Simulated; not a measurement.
A set of 12 reactions (substitution), with CCSD(T)/CBS values in kJ/mol:

```
                                                                                                 reaction     ΔE
                                                                  `C=C(C=S)CF` + `BO` → `BOCF` + `C=CC=S`   35.5
                                                                 `C/C=C(\N)O` + HBr → `C/C=C(\O)Br` + NH₃    9.5
                                                            `C/C(O)=C/Cl` + H₂Se → `C/C(O)=C\[SeH]` + HCl   -1.8
                                                               `Cc1ccc[nH]1` + HBr → `Brc1ccc[nH]1` + CH₄   23.1
                                                    `N[SiH2]C(F)[SiH3]` + `C=N` → `C=NC(F)[SiH2]N` + SiH₄    4.1
                                                        `B[CH]([GeH3])Br` + H–F → `F[CH]([GeH3])Br` + BH₃  134.9
                                                      `C=CCOB(O)O` + `CC(=O)O` → `C=COC(C)=O` + `COB(O)O`   41.3
                                                    `CC[Si]F` + `FC1N[SiH2]1` → `CN1[SiH2]C1F` + `C[Si]F`   10.2
                                                               `C=C(S)C[SeH]` + HI → `C=C(S)I` + `C[SeH]`   23.1
                                                          `C[CH](C)[SbH2]` + H₂S → `C[CH](S)[SbH2]` + CH₄    0.5
                                                                      `CC#CS` + `OC=S` → `CC#COC=S` + H₂S   71.5
`CC(C)[NH][Zr]([F])([F])[F]` + `C[O][In]([OH])[OH]` → `C[O][In]([OH])[O]C(C)C` + `[NH2][Zr]([F])([F])[F]`   14.1
```

Program: an electronic-structure code. Geometries: PBE0-D4/def2-TZVP. ΔE: electronic, gas phase. CCSD(T)/CBS is the MP2 limit (def2-TZVPP, def2-QZVPP) plus CCSD(T) − MP2 in def2-TZVPP, frozen cores. This one scheme is used for every species. Double bonds are as drawn, so ΔE can hold a change between cis and trans. Functionals use def2-TZVPP. B3LYP here is the variant with VWN-RPA as its local correlation; programs differ in this. Elements past krypton have def2 core potentials. For Br, Ge, I, In, Sb, Se, Zr outer-core shells are correlated without core-valence functions, which leaves a few kJ/mol of doubt a bond. Scalar relativity is left out up to krypton. Each species was taken in one conformer, which may not be the lowest.

**Question.** Give the mean, mean absolute and largest difference (level minus CCSD(T)/CBS, kJ/mol) for: PBE-D4, PBE0-D4, B3LYP-D4, ωB97M-V, B2PLYP, PBE, r2SCAN, PBE0, HF/def2-TZVPP, SCS-MP2/def2-TZVPP, CCSD(T)/def2-TZVPP, HF/def2-QZVPP, MP2/def2-QZVPP, HF/CBS(def2). (Best estimate.)

**Answer.** The program gave:
| level | mean | mean absolute | largest |
| --- | --- | --- | --- |
| PBE-D4 | -3.0 | 4.4 | -10.1 |
| PBE0-D4 | -0.4 | 3.1 | 6.9 |
| B3LYP-D4 | -4.0 | 5.7 | -18.3 |
| ωB97M-V | -0.9 | 3.3 | -13.1 |
| B2PLYP | -3.3 | 4.6 | -15.7 |
| PBE | -3.6 | 5.5 | -14.9 |
| r2SCAN | -2.9 | 5.1 | -14.5 |
| PBE0 | -0.9 | 3.7 | -9.8 |
| HF/def2-TZVPP | -3.4 | 10.4 | -35.4 |
| SCS-MP2/def2-TZVPP | -2.2 | 3.1 | -6.6 |
| CCSD(T)/def2-TZVPP | -0.8 | 2.8 | -5.0 |
| HF/def2-QZVPP | -3.5 | 10.5 | -35.6 |
| MP2/def2-QZVPP | 0.3 | 4.5 | 10.5 |
| HF/CBS(def2) | -3.5 | 10.5 | -35.6 |

The largest T1 diagnostic in the set is 0.018, for `OC=S` (customary mark 0.02).

CCSD(T)/CBS is a level of theory with its own doubt, and the functionals carry their triple-zeta basis error, so these figures describe this set and don't rank the functionals.

Wall times of runs on species here (2 to 19 atoms): PBE-D4/def2-TZVPP single point (45 runs), 0.2 to 19 s each on 2 to 4 threads, plus one NVIDIA H100 GPU for 4 of the runs; B3LYP-D4/def2-TZVPP single point (45 runs), 0.25 to 18 s each on 2 to 4 threads, plus one NVIDIA H100 GPU for 4 of the runs; wB97M-V/def2-TZVPP single point (45 runs), 0.55 to 19 s each on 2 to 4 threads, plus one NVIDIA H100 GPU for 4 of the runs; CCSD(T)/def2-QZVPP single point (14 runs), 0.75 s to 2 min each on 2 to 4 threads; PBE0-D4/def2-TZVP relaxation (45 runs), 0.6 to 90 s each on 2 to 4 threads, plus one NVIDIA H100 GPU for 5 of the runs; PBE0-D4/def2-TZVP vibrational analysis (30 runs), 1.2 s to 3.3 min each on 2 to 4 threads. They ran on various AMD EPYC, Arm Neoverse and Intel Xeon processors (where recorded). Some hosts and some GPUs were shared with other jobs. The program was a development build.
